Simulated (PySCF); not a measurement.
F2La, charge +1, singlet, geometry from GFN2-xTB (such geometries of metal compounds can be far from the true shape) (the multiplicity is a formal guess) (core potentials on La).

PySCF was given this input:
```python
from pyscf import gto, scf, dft

mol = gto.M(
    atom='''
La    0.339661    0.235568    0.069081
F    -1.548567    0.245262   -1.273320
F    -0.602619   -1.737191    0.835806
''',
    basis='def2-sv(p)',
    ecp={'La': 'def2-sv(p)'},
    charge=1,
    spin=0,
    verbose=4,
)

mf = dft.RKS(mol)
mf.xc = 'wb97x'
mf.kernel()
mf.analyze()
```

Question: Predict the HOMO energy from WB97X/def2-SV(P) in PySCF.

Answer: -16.28 eV

Question: What number of basis functions does WB97X/def2-SV(P) give?

Answer: 53

Question: Give the total energy at the level WB97X/def2-SV(P).

Answer: -230.9101 Eh

Question: What is the computed HOMO-LUMO gap (WB97X/def2-SV(P))?

Answer: 10.32 eV
